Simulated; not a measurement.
Q: The radon ion Rn+ is in [Hg] 6p(1/2: 2, 3/2: 3). All-electron calculation, Dirac Kohn-Sham, BLYP, spin-unpolarised, spherical densities, finite nucleus; Fermi nuclear charge, rms radius of each element as measured or else 0.836 A^(1/3) + 0.57 fm. Program: a radial shooting solver on a logarithmic mesh with Libxc functionals. Sub-shells are occupied by j as written (lower j first in brackets). One electron is removed from 6p3/2, 6p1/2, 6s1/2, 5d5/2 in turn, with full relaxation. Which removal costs least, and what does each cost?

A: 6p3/2 18.905 eV; 6p1/2 23.277 eV; 6s1/2 35.544 eV; 5d5/2 60.626 eV. The 6p3/2 electron leaves first.

Timing: 5 timed runs behind this took 0.13 to 0.14 s of wall time each (median 0.13 s), on one thread (processor not recorded).
